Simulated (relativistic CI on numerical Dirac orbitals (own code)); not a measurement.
Radial Dirac CI calculation of Og5+: levels, rates and radial parameters.

Command:

```sh
python run_levels.py task.json out
```

Input:

```
atom Og  Z=118  charge=5  electrons=113
nucleus A=295  rms_radius_fm=6.1352
hamiltonian dirac-coulomb  breit=on  qed=on  c_scale=1
orbitals kli  potential=per-configuration
slater_scale 0.85
correlation p86
mixing on
configurations
  [Rn] 5f14 6d10 7s2 7p
  [Rn] 5f14 6d10 7s2 7d
  [Rn] 5f14 6d10 7s 7p2
  [Rn] 5f14 6d10 6f 7s2
  [Rn] 5f14 6d10 7s2 8s
  [Rn] 5f14 6d10 7s2 7f
  [Rn] 5f14 6d10 7p3
  [Rn] 5f14 6d10 7s2 8p
  [Rn] 5f14 6d10 7s 7p 7d
  [Rn] 5f14 6d8 7s2 7p3
  [Rn] 5f14 6d9 6f 7s2 7p
  [Rn] 5f14 6d10 7s2 9s
  [Rn] 5f14 6d10 7s2 8d
  [Rn] 5f14 6d9 7s2 7p2
  [Rn] 5f14 6d10 7s 7p 7f
  [Rn] 5f14 6d10 7s2 9p
  [Rn] 5f14 5g 6d10 7s2
  [Rn] 5f14 6d10 6f2 7p
  [Rn] 5f14 6d10 7s2 10s
  [Rn] 5f14 6d10 7s2 8f
  [Rn] 5f14 6d10 7p 7d2
  [Rn] 5f14 6d10 7s2 9d
  [Rn] 5f14 6d10 6f 7s 7p
  [Rn] 5f14 6d10 7s 7p 8s
  [Rn] 5f14 6d9 7s 7p3
  [Rn] 5f14 6d10 6f2 7s
  [Rn] 5f14 6d10 6f 7s 7d
  [Rn] 5f14 6d10 7s 7p 8p
  [Rn] 5f14 6d10 7s 7d2
  [Rn] 5f14 6d8 6f2 7s2 7p
  [Rn] 5f14 6d10 7p 7f2
  [Rn] 5f14 6d10 6f 7p2
  [Rn] 5f14 6d9 7s2 7p 8s
  [Rn] 5f14 6d9 6f2 7s2
  [Rn] 5f14 5g2 6d10 7p
  [Rn] 5f14 6d9 6f 7s2 8s
  [Rn] 5f14 6d10 7p2 7d
  [Rn] 5f14 6d9 7s2 8s2
  [Rn] 5f14 6d9 7s2 7p 7d
  [Rn] 5f14 6d8 7s2 7p 7d2
end
```

Hardware: one thread of Neoverse-V1, on a shared host. Rates were computed among at most 132 levels.

Task: How large is the problem, and how long does it take?

Result: 5335 determinants at the lowest M give 5335 levels; 368 SCF iterations in all; about 17 s of CPU and 0.35 GiB at the peak.
